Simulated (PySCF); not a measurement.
Screening by computed properties: pick the candidate that meets the target.

Each SMILES stands for a single optimised conformer of the isolated species, non-relativistic unless stated. Electronic properties by PySCF.

Dipoles, sizes and rotational constants follow the conformer. The torsions of the flexible species, by atom-mapped SMILES:
- `[CH3:1][CH2:2][CH2:3][O:4][CH3:5]`: C1–C2–C3–O4 180°, C2–C3–O4–C5 180°
- `[CH3:1][CH2:2][CH2:3][S:4](=[O:5])(=[O:6])[OH:7]`: C1–C2–C3–S4 72°, C2–C3–S4–O5 -82°, H–O7–S4–C3 -133°

(1) Wanted: HOMO–LUMO gap between 9 eV and 9.3 eV (PBE0/pcSseg-1) and smallest rotational constant above 1.9 GHz (GFN2-xTB), at GFN2-xTB geometries. Which candidate meets both?
A. `c1cccnc1F`
B. `CCCOC`
C. `N#CC1CC1`
D. `C[C@]1(F)CC1(F)F`
E. `Fc1ccccc1Cl`
F. `CCCS(=O)(=O)O`

(2) Wanted: HOMO energy between -8.5 eV and -8 eV (PBE0/pcSseg-1) and dipole moment above 3.6 D (PBE0/pcSseg-1), at GFN2-xTB geometries. Which candidate meets both?
A. `CCCOC`
B. `[C-]#[N+]C(C)(C)C`
C. `FC1=CC=CC=N1`
D. `N#CC1CC1`
E. `C[C@]1(F)CC1(F)F`

Answers

(1) C. Computed values:
```
         species  HOMO–LUMO gap  smallest rotational constant
     Fc1ccccc1Cl        6.53 eV                     1.016 GHz
       c1cccnc1F        6.64 eV                     1.862 GHz
           CCCOC        8.85 eV                     2.024 GHz
        N#CC1CC1        9.15 eV                     3.341 GHz
C[C@]1(F)CC1(F)F        9.44 eV                     1.926 GHz
   CCCS(=O)(=O)O        9.74 eV                     1.553 GHz
```

(2) B. Computed values:
| species | HOMO energy | dipole moment |
| --- | --- | --- |
| N#CC1CC1 | -8.60 eV | 4.29 D |
| [C-]#[N+]C(C)(C)C | -8.41 eV | 3.92 D |
| C[C@]1(F)CC1(F)F | -8.18 eV | 2.43 D |
| FC1=CC=CC=N1 | -7.74 eV | 3.36 D |
| CCCOC | -7.28 eV | 1.19 D |

Time and hardware: 7 timed runs behind this (PBE0/pcSseg-1 NMR shielding; inputs of 10 to 15 atoms) needed 6.9 to 24 s of wall time each (median 14 s), on one thread of Intel Xeon at 2.3 GHz (where recorded). Some hosts were shared with other jobs.
